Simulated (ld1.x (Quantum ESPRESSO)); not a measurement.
# Scattering properties, ultrasoft potential for Ho (Z = 67)

holmium, ultrasoft, made with ld1.x (Quantum ESPRESSO) 7.5 (BLYP, scalar-relativistic). Core [Kr] 4d10, reference 4f11 5s2 5p6 5d0 6s2 6p0. Waves: 5s (bound): rcut 1.65, rcutus 1.85 bohr; 6s (bound): rcut 1.65, rcutus 1.85 bohr; 5p (bound): rcut 2.95, rcutus 3.20 bohr; 6p (bound, empty): rcut 2.95, rcutus 3.20 bohr; 5d (bound, empty): rcut 3.00, rcutus 3.95 bohr; 5d channel at 2.9 Ry: rcut 3.00, rcutus 3.95 bohr; 4f (bound): rcut 0.60, rcutus 0.75 bohr; 4f channel at 0.55 Ry: rcut 0.60, rcutus 0.75 bohr. Local part: all-electron potential smoothed inside 3.65 bohr (lloc = -2). Core correction: none. Augmentation charge: PSQ, radius 0.70 bohr.

The phase is arctan(r·u′/u) with u = r·R(r), unwrapped; energies in Ry, scanned from -6 to 5 Ry. A pole is an energy at which the radial function vanishes at the test radius. The pseudo phase is shifted by a multiple of π to meet the all-electron one at the reference energy, and phase errors are pseudo minus all-electron; the curves can meet again beyond the range given. Levels narrower than the energy grid can be missing from the lists of poles.

```tsv
channel	radius (bohr)	reference energy (Ry)	poles, all-electron	poles, pseudo	unbroken range about the reference energy with phases within 0.05 rad	phase error 1 Ry above the reference energy (rad)
s	4.32	-0.27	0.24, 3.26	0.24, 3.33	below 1.4	+0.003
p	4.32	-0.07	-1.88, 0.88, 4.13	-1.88, 0.88, 4.25	below 2.1	+0.001
d	4.32	-0.07	0.13, 2.17	0.14, 2.23	below 0.4	+0.702
f	4.32	-0.21	1.65, 4.23	1.67, 4.68	below 2.4	+0.001
```

Phases in the p channel:

```
E (Ry)  all-electron  pseudo
 -6.00         1.474   1.474
 -5.74         1.472   1.472
 -5.48         1.470   1.470
 -5.22         1.467   1.467
 -4.96         1.464   1.464
 -4.70         1.461   1.461
 -4.44         1.458   1.458
 -4.18         1.454   1.454
 -3.92         1.450   1.450
 -3.66         1.445   1.445
 -3.40         1.440   1.440
 -3.14         1.434   1.434
 -2.88         1.427   1.427
 -2.62         1.419   1.419
 -2.36         1.409   1.409
 -2.10         1.394   1.394
 -1.84        -1.723  -1.723
 -1.58        -1.766  -1.766
 -1.32        -1.791  -1.791
 -1.06        -1.824  -1.824
 -0.80        -1.875  -1.875
 -0.54        -1.966  -1.966
 -0.28        -2.188  -2.188
 -0.02        -3.072  -3.072
  0.24        -4.253  -4.253
  0.50        -4.557  -4.556
  0.76        -4.676  -4.676
  1.02        -4.749  -4.748
  1.28        -4.811  -4.809
  1.54        -4.880  -4.877
  1.80        -4.989  -4.980
  2.06        -5.245  -5.213
  2.32        -6.305  -6.132
  2.58        -7.360  -7.298
  2.84        -7.611  -7.587
  3.10        -7.711  -7.696
  3.36        -7.766  -7.755
  3.62        -7.803  -7.793
  3.88        -7.831  -7.821
  4.14        -7.855  -7.845
  4.40        -7.876  -7.865
  4.66        -7.898  -7.885
  4.92        -7.923  -7.905
```

The calculation behind this took 2.1 s of wall time on one thread (processor not recorded).
